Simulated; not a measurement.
A set of 12 reactions (ligand exchange), with CCSD(T)/CBS values in kJ/mol:

| reaction | ΔE |
| --- | --- |
| `B[CH2][SnH3]` + `[SH][GeH3]` → `B[S][GeH3]` + `[CH3][SnH3]` | -60.9 |
| `[Cl][SnH2][Cl]` + `FCS` → `FC[S][SnH2][Cl]` + HCl | 25.0 |
| `NBC(N)[SiH3]` + `NCCO` → `OCCN[SiH3]` + `NBCN` | -42.7 |
| `N[BH][SbH2]` + HBr → `NBBr` + `[SbH3]` | -74.3 |
| `B[SiH](B)O` + `BNCC` → `BN(B)CC` + `B[SiH2]O` | -119.3 |
| `CO[Si](Cl)(Cl)[SeH]` + H₂S → `CO[Si](S)(Cl)Cl` + H₂Se | 3.2 |
| `O[SiH](S)[GeH3]` + CH₃SH → `CS[SiH](O)S` + GeH₄ | -61.6 |
| `BOC(=C)N` + `CC[SeH]` → `B[Se]CC` + `C=C(N)O` | 23.2 |
| `[F][SnH3]` + `OCF` → `FC[O][SnH3]` + H–F | 25.3 |
| `C[SiH2]C(C)S` + `S[SiH2]Cl` → `C[SiH2]S[SiH2]Cl` + `CCS` | -72.3 |
| `BB(C)O` + `N[SiH2][TeH]` → `B[Te][SiH2]N` + `CBO` | -107.3 |
| `BO[SiH2][GeH3]` + `CO[SiH](O)F` → `CO[SiH](F)[O][GeH3]` + `BO[SiH3]` | -26.3 |

Isolated molecules relaxed with PBE0-D4/def2-TZVP; ΔE leaves out vibrations. CCSD(T)/CBS is the MP2 limit (def2-TZVPP, def2-QZVPP) plus CCSD(T) − MP2 in def2-TZVPP, frozen cores. This one scheme is used for every species. Functionals use def2-TZVPP. B3LYP here is the variant with VWN-RPA as its local correlation; programs differ in this. def2 core potentials past Kr. For Br, Ge, Sb, Se, Sn, Te outer-core shells are correlated without core-valence functions, which leaves a few kJ/mol of doubt a bond. Scalar relativity is left out up to krypton. One conformer a species, not always the lowest.

Problem. Give the mean, mean absolute and largest difference (level minus CCSD(T)/CBS, kJ/mol) for: PBE0-D4, B3LYP-D4, ωB97X-V, ωB97M-V, B2PLYP, PBE0, B3LYP, HF/def2-TZVPP, MP2/def2-TZVPP, SCS-MP2/def2-TZVPP, CCSD/def2-TZVPP, MP2/def2-QZVPP, HF/CBS(def2), CCSD/CBS(def2). (An estimate is asked.)

Solution. The program gave:
| level | mean | mean absolute | largest |
| --- | --- | --- | --- |
| PBE0-D4 | 2.5 | 4.6 | 12.7 |
| B3LYP-D4 | 1.5 | 4.0 | 9.3 |
| ωB97X-V | 1.5 | 4.3 | 11.5 |
| ωB97M-V | 1.0 | 3.4 | 8.7 |
| B2PLYP | -0.1 | 4.5 | 10.2 |
| PBE0 | 3.3 | 6.1 | 12.7 |
| B3LYP | 2.9 | 7.3 | 17.4 |
| HF/def2-TZVPP | -1.3 | 13.7 | -30.2 |
| MP2/def2-TZVPP | -4.3 | 4.3 | -10.6 |
| SCS-MP2/def2-TZVPP | -3.2 | 4.5 | -16.3 |
| CCSD/def2-TZVPP | 0.1 | 3.2 | -7.3 |
| MP2/def2-QZVPP | -3.9 | 4.0 | -10.3 |
| HF/CBS(def2) | -1.0 | 14.4 | -32.7 |
| CCSD/CBS(def2) | 0.8 | 2.0 | 5.7 |

The largest T1 diagnostic in the set is 0.014, for `B[Te][SiH2]N` (customary mark 0.02).

CCSD(T)/CBS is a level of theory with its own doubt, and the functionals carry their triple-zeta basis error, so these figures describe this set and don't rank the functionals.

Wall times of runs on species here (2 to 15 atoms): PBE0-D4/def2-TZVPP single point (48 runs), 0.15 to 7.5 s each on 2 to 4 threads, plus one NVIDIA H100 GPU for 4 of the runs; wB97X-V/def2-TZVPP single point (48 runs), 0.4 to 18 s each on 2 to 4 threads, plus one NVIDIA H100 GPU for 4 of the runs; MP2/def2-QZVPP single point (39 runs), 3.6 to 45 s each on 2 to 4 threads, plus one NVIDIA H100 GPU for 4 of the runs; PBE0-D4/def2-TZVP vibrational analysis (37 runs), 1.2 s to 4.9 min each on 2 to 4 threads, plus one NVIDIA H100 GPU for one of the runs. They ran on various AMD EPYC, Arm Neoverse and Intel Xeon processors (where recorded). Some hosts and some GPUs were shared with other jobs. The program was a development build.
